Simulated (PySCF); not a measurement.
Isomers of C2H7FOSi2, mass 122.002 u with the commonest isotopes. The calculation used PySCF, PBE0-D3(BJ)/def2-SVP geometry optimisation, gas phase. One conformer each, none proved a minimum here; rigid rotors.

Problem. Order these by out-of-plane moment Σ m c² = (Ia + Ib − Ic)/2, largest first.
A. `[OH:1][Si@@H:2]1[CH2:3][SiH2:4][C@@H:5]1[F:6]` with H–O1–Si2–C3 115°, O1–Si2–C3–Si4 -87°, Si2–C3–Si4–C5 -18°, C3–Si4–C5–F6 134°, O1–Si2–C5–Si4 94°
B. `[OH:1][Si@H:2]1[CH2:3][Si@@H:4]([F:5])[CH2:6]1` with H–O1–Si2–C3 -49°, O1–Si2–C3–Si4 96°, Si2–C3–Si4–F5 -90°, C3–Si4–C6–Si2 -20°, O1–Si2–C6–Si4 -96°
C. `[F:1]/[CH:2]=[CH:3]\[SiH2:4][O:5][SiH3:6]` with C2–C3–Si4–O5 164°, C3–Si4–O5–Si6 -76°
D. `[F:1][Si@H:2]1[CH2:3][CH2:4][SiH2:5][O:6]1` with F1–Si2–C3–C4 88°, Si2–C3–C4–Si5 33°, C3–C4–Si5–O6 -26°, C4–Si5–O6–Si2 7°
E. `[OH:1][Si@H:2]1[CH2:3][Si@H:4]([F:5])[CH2:6]1` with H–O1–Si2–C3 177°
F. `[F:1]/[CH:2]=[CH:3]/[SiH2:4][O:5][SiH3:6]` with C2–C3–Si4–O5 2°, C3–Si4–O5–Si6 133°

Solution. B (58.62 u·Å²), A (38.38 u·Å²), D (34.64 u·Å²), E (31.13 u·Å²), C (20.26 u·Å²), F (8.19 u·Å²).

Problem. Order these by rotational constant B, smallest first.
A. `[OH:1][Si@H:2]1[CH2:3][Si@H:4]([F:5])[CH2:6]1` with H–O1–Si2–C3 177°
B. `[OH:1][Si@@H:2]1[CH2:3][SiH2:4][C@@H:5]1[F:6]` with H–O1–Si2–C3 115°, O1–Si2–C3–Si4 -87°, Si2–C3–Si4–C5 -18°, C3–Si4–C5–F6 134°, O1–Si2–C5–Si4 94°
C. `[F:1][Si@H:2]1[CH2:3][CH2:4][SiH2:5][O:6]1` with F1–Si2–C3–C4 88°, Si2–C3–C4–Si5 33°, C3–C4–Si5–O6 -26°, C4–Si5–O6–Si2 7°
D. `[OH:1][Si@H:2]1[CH2:3][Si@@H:4]([F:5])[CH2:6]1` with H–O1–Si2–C3 -49°, O1–Si2–C3–Si4 96°, Si2–C3–Si4–F5 -90°, C3–Si4–C6–Si2 -20°, O1–Si2–C6–Si4 -96°
E. `[F:1]/[CH:2]=[CH:3]\[SiH2:4][O:5][SiH3:6]` with C2–C3–Si4–O5 164°, C3–Si4–O5–Si6 -76°
F. `[F:1]/[CH:2]=[CH:3]/[SiH2:4][O:5][SiH3:6]` with C2–C3–Si4–O5 2°, C3–Si4–O5–Si6 133°

Solution. E (869.5 MHz), F (1011 MHz), A (1405 MHz), D (1846 MHz), C (1926 MHz), B (2442 MHz).

Problem. Order these by radius of gyration √(Σ m r²/M), largest first.
A. `[OH:1][Si@@H:2]1[CH2:3][SiH2:4][C@@H:5]1[F:6]` with H–O1–Si2–C3 115°, O1–Si2–C3–Si4 -87°, Si2–C3–Si4–C5 -18°, C3–Si4–C5–F6 134°, O1–Si2–C5–Si4 94°
B. `[F:1]/[CH:2]=[CH:3]\[SiH2:4][O:5][SiH3:6]` with C2–C3–Si4–O5 164°, C3–Si4–O5–Si6 -76°
C. `[OH:1][Si@H:2]1[CH2:3][Si@H:4]([F:5])[CH2:6]1` with H–O1–Si2–C3 177°
D. `[F:1]/[CH:2]=[CH:3]/[SiH2:4][O:5][SiH3:6]` with C2–C3–Si4–O5 2°, C3–Si4–O5–Si6 133°

Solution. B (2.281 Å), D (2.247 Å), C (1.857 Å), A (1.716 Å).

```
                  SMILES  point group  Ia (u·Å²)  Ib (u·Å²)  Ic (u·Å²)      κ  μa (D)  μb (D)  μc (D)
O[Si@@H]1C[SiH2][C@@H]1F           C1     190.59     206.92     320.76   0.61    1.08    0.45    0.99
    O[Si@H]1C[Si@H](F)C1            –      92.43     359.58     389.75  -0.95    2.00    0.98    0.04
      F[Si@H]1CC[SiH2]O1           C1     130.45     262.46     323.62  -0.69    1.31    2.01    0.69
     F/C=C/[SiH2]O[SiH3]           C1     123.91     500.09     607.62  -0.89    0.86    0.18    0.23
   O[Si@H]1C[Si@@H](F)C1           Cs     142.23     273.83     298.82  -0.83    0.66    1.38    0.01
     F/C=C\[SiH2]O[SiH3]           C1      73.80     581.25     614.53  -0.98    0.23    1.51    0.24
```

Run times: 6 timed runs behind this (PBE0-D3(BJ)/def2-SVP geometry optimisation; inputs of 13 atoms) needed 33 s to 3.5 min of wall time each (median 1.8 min), on one thread of various Arm Neoverse processors. The hosts were shared with other jobs.
